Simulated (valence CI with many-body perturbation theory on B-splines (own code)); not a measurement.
Results of a calculation; reference values are marked as such.
Fl LXXVI in three bases

Method: valence CI with perturbative core correlation (CI+MBPT): three valence electrons over a frozen Dirac-Fock core [Kr], radial functions for each j: 7 s, 7 p, 8 d, 6 f, 4 g, 1 h, with the one-electron correlation potential Σ1 (screened to all orders), the two-electron term Σ2, the three-electron term Σ3, Breit, model QED; selected single and double excitations, second order for the rest, scaled by the run's own slope (own B-spline code, finite nucleus).

No measured spectrum was set against this ion. As an estimate, large intervals hold to a few tenths of a per cent, small ones and those within an open d or f shell to about a per cent. The list stops below the first excitations out of the core. Only levels of the ground parity were solved; by the run's estimate the other parity begins above the list, which can be wrong where configurations are misplaced. The start configuration was taken from a lighter ion of the sequence.

The reference run has the lowest level (4d3/2^3) J=3/2 and an ionisation energy of 5985.31 eV. Its largest variational space holds 4305 state functions.

Levels are named by their leading jj configuration (3d3/2^4 stands for four electrons in 3d with j = 3/2), which in mixed levels can hold well under half, so a name can repeat and another be missing. Letters in brackets count levels of one name in rising energy.

Changed runs:
A. basis 6 s, 6 p, 5 d, 5 f, 1 g
B. basis 5 s, 5 p, 4 d, 4 f

Excitation energies of the reference run in cm⁻¹, and shifts in cm⁻¹:

```json
{"Level": "(4d3/2^2 4d5/2) J=5/2 [a]", "Reference": "1359830", "A": "-215", "B": "-630"}
{"Level": "(4d3/2^2 4d5/2) J=3/2", "Reference": "1390090", "A": "-186", "B": "-304"}
{"Level": "(4d3/2^2 4d5/2) J=9/2", "Reference": "1417710", "A": "+11", "B": "+183"}
{"Level": "(4d3/2^2 4d5/2) J=7/2", "Reference": "1423180", "A": "-18", "B": "+100"}
{"Level": "(4d3/2^2 4d5/2) J=1/2", "Reference": "1423250", "A": "-97", "B": "+67"}
{"Level": "(4d3/2^2 4d5/2) J=5/2 [b]", "Reference": "1566850", "A": "+117", "B": "+836"}
{"Level": "Ionisation energy (eV)", "Reference": "5985.31", "A": "-0.05", "B": "-0.14"}
```

Cost: 3 timed runs behind this took 20 to 24 s of wall time each, on one thread of Intel Xeon 6975P-C (Granite Rapids). The hosts were shared, so the times are rough.
